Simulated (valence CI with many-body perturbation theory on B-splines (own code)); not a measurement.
**Th¹⁷⁺: E2, M1 decay**

Level of theory: valence CI with perturbative core correlation (CI+MBPT): five valence electrons over a frozen Dirac-Fock core [Xe] 4f14, radial functions for each j: 7 s, 7 p, 8 d, 6 f, 4 g, 1 h, with the one-electron correlation potential Σ1 (screened to all orders), the two-electron term Σ2, the three-electron term Σ3, Breit, model QED; selected single and double excitations, second order for the rest (own B-spline code, finite nucleus).

No measured levels were compared; by estimate terms of the open shell hold to 2 to 4 % of their energy, and close levels can change places. Among the levels kept, up to 290 cm⁻¹ of a level comes from second order outside the variational space, and about a tenth of that is noise between levels of different J, which matters for small intervals. The list stops below the first excitations out of the core. Only levels of the ground parity were solved; by the run's estimate the other parity begins above the list, which can be wrong where configurations are misplaced.

Lines 1 to 50 of 120 in falling wavelength, among levels below 566450 cm⁻¹, chosen from the decays that carry over 1 % of a level's rate. Wavelengths and rates use the calculated energies, so an error of 3000 cm⁻¹ moves a line at 11230 Å by 34 % and its rate by three times that or more. Electric multipoles are in the length gauge, E1 and E2 with the static RPA response of the core. S is in atomic units (e²a₀⁴ for E2 and M2, e²a₀⁶ for E3), for M1 in squared Bohr magnetons. Weak lines are less certain than strong ones. Lines between different terms over intervals too small for the method are left out, as are lines whose strength nearly cancels.

Levels are named by their leading jj configuration (3d3/2^4 stands for four electrons in 3d with j = 3/2), which in mixed levels can hold well under half, so a name can repeat and another be missing. Letters in brackets count levels of one name in rising energy.

| λ vac (Å) | Upper | Lower | Type | A (s⁻¹) | S (a.u.) |
| --- | --- | --- | --- | --- | --- |
| 22020 | (5d3/2^3 5d5/2^2) J=11/2 | (5d3/2^3 5d5/2^2) J=7/2 [a] | E2 | 2.66e-07 | 1.47e-02 |
| 17660 | (5d3/2^3 5d5/2^2) J=9/2 | (5d3/2^3 5d5/2^2) J=11/2 | M1 | 1.90e+00 | 3.88e+00 |
| 11230 | (5d3/2^3 5d5/2^2) J=7/2 [b] | (5d3/2^3 5d5/2^2) J=5/2 [b] | M1 | 5.59e+00 | 2.35e+00 |
| 9801 | (5d3/2^3 5d5/2^2) J=9/2 | (5d3/2^3 5d5/2^2) J=7/2 [a] | M1 | 1.32e+01 | 4.60e+00 |
| 8517 | (5d3/2^3 5d5/2^2) J=5/2 [b] | (5d3/2^3 5d5/2^2) J=3/2 [a] | M1 | 1.62e+01 | 2.23e+00 |
| 6571 | (5d3/2^3 5d5/2^2) J=1/2 | (5d3/2^3 5d5/2^2) J=3/2 [a] | M1 | 1.01e+02 | 2.13e+00 |
| 5026 | (5d3/2^3 5d5/2^2) J=7/2 [a] | (5d3/2^3 5d5/2^2) J=5/2 [a] | M1 | 9.07e+01 | 3.42e+00 |
| 4415 | (5d3/2^2 5d5/2^3) J=1/2 [a] | (5d3/2^3 5d5/2^2) J=3/2 [b] | M1 | 1.19e+02 | 7.60e-01 |
| 4414 | (5d3/2^3 5d5/2^2) J=7/2 [b] | (5d3/2^3 5d5/2^2) J=7/2 [a] | M1 | 3.00e+01 | 7.65e-01 |
| 3748 | (5d3/2^3 5d5/2^2) J=3/2 [b] | (5d3/2^3 5d5/2^2) J=1/2 | M1 | 2.63e+01 | 2.06e-01 |
| 3743 | (5d3/2^2 5d5/2^3) J=1/2 [b] | (5d3/2^2 5d5/2^3) J=3/2 [a] | M1 | 1.82e+02 | 7.07e-01 |
| 3563 | (5d3/2^2 5d5/2^3) J=7/2 [b] | (5d3/2^2 5d5/2^3) J=7/2 [a] | M1 | 6.28e+01 | 8.42e-01 |
| 3558 | (5d3/2^2 5d5/2^3) J=9/2 [c] | (5d3/2^2 5d5/2^3) J=9/2 [b] | M1 | 1.69e+02 | 2.82e+00 |
| 3463 | (5d3/2^2 5d5/2^3) J=5/2 [b] | (5d3/2^3 5d5/2^2) J=3/2 [b] | M1 | 1.44e+02 | 1.33e+00 |
| 3316 | (5d3/2^3 5d5/2^2) J=3/2 [b] | (5d3/2^3 5d5/2^2) J=5/2 [b] | M1 | 6.62e+01 | 3.58e-01 |
| 2972 | (5d3/2^3 5d5/2^2) J=5/2 [b] | (5d3/2^3 5d5/2^2) J=5/2 [a] | M1 | 5.12e+02 | 2.99e+00 |
| 2775 | (5d3/2^2 5d5/2^3) J=3/2 [c] | (5d3/2^2 5d5/2^3) J=1/2 [b] | M1 | 1.13e+02 | 3.58e-01 |
| 2457 | (5d3/2^2 5d5/2^3) J=9/2 [a] | (5d3/2^3 5d5/2^2) J=7/2 [b] | M1 | 4.21e+02 | 2.31e+00 |
| 2387 | (5d3/2^3 5d5/2^2) J=3/2 [b] | (5d3/2^3 5d5/2^2) J=3/2 [a] | M1 | 1.78e+02 | 3.58e-01 |
| 2295 | (5d3/2^2 5d5/2^3) J=5/2 [c] | (5d3/2^3 5d5/2^2) J=3/2 [b] | M1 | 1.00e+03 | 2.70e+00 |
| 2281 | (5d3/2^2 5d5/2^3) J=7/2 [a] | (5d3/2^3 5d5/2^2) J=5/2 [b] | M1 | 8.13e+02 | 2.86e+00 |
| 2248 | (5d3/2^2 5d5/2^3) J=3/2 [b] | (5d3/2^2 5d5/2^3) J=5/2 [a] | M1 | 1.32e+02 | 2.22e-01 |
| 2176 | (5d3/2^3 5d5/2^2) J=5/2 [a] | (5d3/2^4 5d5/2) J=5/2 | M1 | 3.73e+03 | 8.55e+00 |
| 2167 | (5d3/2^2 5d5/2^3) J=3/2 [c] | (5d3/2^2 5d5/2^3) J=5/2 [c] | M1 | 1.47e+02 | 2.21e-01 |
| 2160 | (5d3/2^2 5d5/2^3) J=5/2 [a] | (5d3/2^3 5d5/2^2) J=7/2 [a] | M1 | 7.59e+02 | 1.70e+00 |
| 2110 | (5d3/2^2 5d5/2^3) J=7/2 [a] | (5d3/2^3 5d5/2^2) J=9/2 | M1 | 1.18e+03 | 3.30e+00 |
| 2027 | (5d3/2^2 5d5/2^3) J=1/2 [a] | (5d3/2^3 5d5/2^2) J=1/2 | M1 | 2.27e+03 | 1.40e+00 |
| 1999 | (5d3/2 5d5/2^4) J=7/2 [a] | (5d3/2^2 5d5/2^3) J=5/2 [c] | M1 | 7.27e+02 | 1.72e+00 |
| 1995 | (5d3/2^2 5d5/2^3) J=5/2 [b] | (5d3/2^3 5d5/2^2) J=7/2 [b] | M1 | 5.93e+02 | 1.05e+00 |
| 1979 | (5d3/2^2 5d5/2^3) J=9/2 [c] | (5d3/2^2 5d5/2^3) J=11/2 | M1 | 3.15e+01 | 9.05e-02 |
| 1975 | (5d3/2^2 5d5/2^3) J=11/2 | (5d3/2^3 5d5/2^2) J=9/2 | M1 | 5.33e+02 | 1.83e+00 |
| 1914 | (5d3/2 5d5/2^4) J=5/2 [a] | (5d3/2^2 5d5/2^3) J=3/2 [a] | M1 | 9.21e+02 | 1.44e+00 |
| 1864 | (5d3/2^2 5d5/2^3) J=3/2 [a] | (5d3/2^3 5d5/2^2) J=1/2 | M1 | 3.66e+02 | 3.51e-01 |
| 1862 | (5d3/2^2 5d5/2^3) J=1/2 [b] | (5d3/2^3 5d5/2^2) J=3/2 [b] | M1 | 6.77e+01 | 3.24e-02 |
| 1844 | (5d3/2 5d5/2^4) J=7/2 [a] | (5d3/2^2 5d5/2^3) J=9/2 [b] | M1 | 7.57e+02 | 1.41e+00 |
| 1776 | (5d3/2^2 5d5/2^3) J=11/2 | (5d3/2^3 5d5/2^2) J=11/2 | M1 | 3.04e+03 | 7.59e+00 |
| 1750 | (5d3/2^2 5d5/2^3) J=3/2 [a] | (5d3/2^3 5d5/2^2) J=5/2 [b] | M1 | 1.59e+03 | 1.27e+00 |
| 1736 | (5d3/2^2 5d5/2^3) J=7/2 [a] | (5d3/2^3 5d5/2^2) J=7/2 [a] | M1 | 1.85e+03 | 2.87e+00 |
| 1701 | (5d3/2^2 5d5/2^3) J=9/2 [a] | (5d3/2^3 5d5/2^2) J=11/2 | M1 | 1.19e+03 | 2.17e+00 |
| 1694 | (5d3/2^2 5d5/2^3) J=5/2 [b] | (5d3/2^3 5d5/2^2) J=5/2 [b] | M1 | 2.41e+03 | 2.61e+00 |
| 1687 | (5d3/2 5d5/2^4) J=11/2 | (5d3/2^2 5d5/2^3) J=9/2 [b] | M1 | 7.74e+02 | 1.65e+00 |
| 1650 | (5d3/2^2 5d5/2^3) J=9/2 [b] | (5d3/2^3 5d5/2^2) J=7/2 [b] | M1 | 6.25e+02 | 1.04e+00 |
| 1594 | (5d3/2^2 5d5/2^3) J=3/2 [c] | (5d3/2^2 5d5/2^3) J=3/2 [a] | M1 | 6.77e+01 | 4.06e-02 |
| 1587 | (5d3/2^2 5d5/2^3) J=7/2 [b] | (5d3/2^3 5d5/2^2) J=7/2 [b] | M1 | 6.40e+02 | 7.59e-01 |
| 1579 | (5d3/2^2 5d5/2^3) J=9/2 [a] | (5d3/2^3 5d5/2^2) J=7/2 [a] | M1 | 1.83e+03 | 2.67e+00 |
| 1567 | (5d3/2^3 5d5/2^2) J=3/2 [b] | (5d3/2^3 5d5/2^2) J=5/2 [a] | M1 | 1.77e+02 | 1.01e-01 |
| 1549 | (5d3/2^2 5d5/2^3) J=1/2 [a] | (5d3/2^3 5d5/2^2) J=3/2 [a] | M1 | 4.01e+03 | 1.10e+00 |
| 1545 | (5d3/2 5d5/2^4) J=7/2 [a] | (5d3/2^2 5d5/2^3) J=5/2 [b] | M1 | 2.04e+03 | 2.24e+00 |
| 1543 | (5d3/2^2 5d5/2^3) J=5/2 [c] | (5d3/2^3 5d5/2^2) J=7/2 [b] | M1 | 1.93e+03 | 1.58e+00 |
| 1535 | (5d3/2^2 5d5/2^3) J=5/2 [d] | (5d3/2^2 5d5/2^3) J=5/2 [b] | M1 | 7.08e+02 | 5.70e-01 |

Time and hardware: the run behind this took 8.2 min of wall time on one thread of Arm Neoverse V2. The host was shared with other jobs.
